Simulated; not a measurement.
Q: These are the eigenvalues of the occupied orbitals of an atom or ion with whole-number occupations (eV). Method: Dirac Kohn-Sham, PBE, spin-unpolarised, spherical densities, finite nucleus; Fermi nuclear charge, rms radius of each element as measured or else 0.836 A^(1/3) + 0.57 fm; computed with a radial shooting solver on a logarithmic mesh with Libxc functionals.

1s1/2: -121427.1

Which element is it, and in what charge state? The configuration may be excited. Open shells, if any, fill j = l - 1/2 first.

A: Z = 89, actinium, charge +88: Ac88+ in 1s1. The 1s level, -4462.4 hartree, gives Z - s = 94.5 by -(Z - s)^2/2, which with screening and relativity narrows Z to a few neighbours, and the depths must fix Z and the occupations together.

Time and hardware: the calculation behind this took 0.02 s (wall time) on one thread (processor not recorded).
